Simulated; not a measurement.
`ClB[SiH]1C[SiH2]1` + HCl → `ClBCl` + `C1[SiH2][SiH2]1`  (cleavage of the B–Si bond)

Isolated molecules relaxed with PBE0-D4/def2-TZVP; ΔE leaves out vibrations. CBS: MP2 limit from def2 TZ/QZ plus the TZ coupled-cluster correction, frozen cores. This one scheme is used for every species. Each species was taken in one conformer, which may not be the lowest.

`ClB[SiH]1C[SiH2]1`:

Cartesian coordinates in Å:
```
Cl -0.791 -1.276 2.374
B -0.671 -1.861 0.729
Si 0.276 -0.767 -0.595
C 1.136 0.809 0.044
Si -0.573 1.352 -0.505
H -1.253 -2.871 0.475
H 0.719 -1.296 -1.906
H 1.969 1.168 -0.556
H 1.362 0.815 1.108
H -0.630 2.202 -1.715
H -1.544 1.726 0.546
```

HCl:

Cartesian coordinates in Å:
```
Cl 0.540 0.290 0.182
H -0.540 -0.290 -0.182
```

`ClBCl`:

Cartesian coordinates in Å:
```
Cl 0.480 -1.566 0.339
B -0.075 0.015 -0.108
Cl 0.341 1.401 0.847
H -0.746 0.150 -1.078
```

`C1[SiH2][SiH2]1`:

```xyz
9

C     0.425    0.209   -0.868
Si    0.712    0.180    1.008
Si   -1.176   -0.409   -0.059
H     0.392    1.185   -1.348
H     0.986   -0.507   -1.465
H     0.858    1.499    1.668
H     1.675   -0.829    1.507
H    -1.527   -1.828   -0.302
H    -2.344    0.500   -0.141
```

| species | CCSD(T)/def2-TZVPP energy (Eh) |
| --- | --- |
| `ClB[SiH]1C[SiH2]1` | -1104.24822 |
| HCl | -460.33125 |
| `ClBCl` | -944.91287 |
| `C1[SiH2][SiH2]1` | -619.69830 |

Problem. Work out ΔE.

Solution. ΔE = (-944.91287) + (-619.69830) − (-1104.24822) − (-460.33125) = -0.03170 Eh = -19.9 kcal/mol. CCSD(T)/CBS gives -19.6 kcal/mol.

Largest T1 diagnostic among the species: 0.015.

The D4 term adds +2.1 kcal/mol with B3LYP and +1.2 kcal/mol with PBE0; it sums over pairs of atoms, weighted by their polarisabilities, and B3LYP, whose exchange is more repulsive, gets the larger term. In def2-TZVPP, CCSD(T) changes the Hartree–Fock value by +6.2 kcal/mol (the triples alone add +1.0 kcal/mol) and MP2 changes it by +5.1 kcal/mol.

B3LYP here is the variant with VWN-RPA as its local correlation; programs differ in this.

Wall-clock times of runs on species here (2 to 11 atoms): PBE0-D4/def2-TZVPP single point (4 runs), 0.2 to 4.8 s each on 2 to 4 threads; PBE0-D4/def2-TZVP vibrational analysis (3 runs), 1.5 to 73 s each on 2 threads; PBE0-D4/def2-TZVP relaxation (4 runs), 0.65 to 63 s each on 2 to 4 threads; CCSD(T)/def2-TZVPP single point (4 runs), 0.25 s to 3.2 min each on 2 to 4 threads. They ran on various AMD EPYC and Arm Neoverse processors (where recorded). Some hosts were shared, so the times are rough. The program was a development build.
